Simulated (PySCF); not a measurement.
**Dipole response of Rn⁺ (radon, charge +1)**

[Xe] 4f14 5d10 6s2 6p5, 2P determinant. Computed with PySCF 2.14 in aug-cc-pwCVTZ-DK3 with one added diffuse shell each of s, d, f type (12s10p9d6f1g, 138 functions), with scalar relativity by spin-free X2C-1e. Coupled (time-dependent) response in atomic units; α is the mean over directions.

```
method  mean α (bohr³)         α xx, yy, zz  C₆ (like pair)  S(−4)
   UHF           21.59  20.46, 22.16, 22.16           219.9  69.71
```

S(−4) is the Cauchy moment in α(ω) = α(0) + S(−4) ω² + …

Spin-orbit coupling is absent.

α(iu) at UHF:

```json
{"u (hartree)": "0", "α(iu) (bohr³)": "21.59"}
{"u (hartree)": "0.0500", "α(iu) (bohr³)": "21.42"}
{"u (hartree)": "0.100", "α(iu) (bohr³)": "20.92"}
{"u (hartree)": "0.200", "α(iu) (bohr³)": "19.18"}
{"u (hartree)": "0.300", "α(iu) (bohr³)": "16.94"}
{"u (hartree)": "0.500", "α(iu) (bohr³)": "12.61"}
{"u (hartree)": "0.750", "α(iu) (bohr³)": "8.761"}
{"u (hartree)": "1.00", "α(iu) (bohr³)": "6.385"}
{"u (hartree)": "1.50", "α(iu) (bohr³)": "3.894"}
{"u (hartree)": "2.00", "α(iu) (bohr³)": "2.693"}
{"u (hartree)": "3.00", "α(iu) (bohr³)": "1.564"}
{"u (hartree)": "5.00", "α(iu) (bohr³)": "0.7363"}
```

For an ion, C₆ is the dispersion term alone; charge-induced terms of lower order in 1/R come first.

The components differ because the open shell of this determinant is not spherical; for a pure term their mean is the scalar polarisability.

Spin-orbit coupling, absent here, splits the open shell strongly.
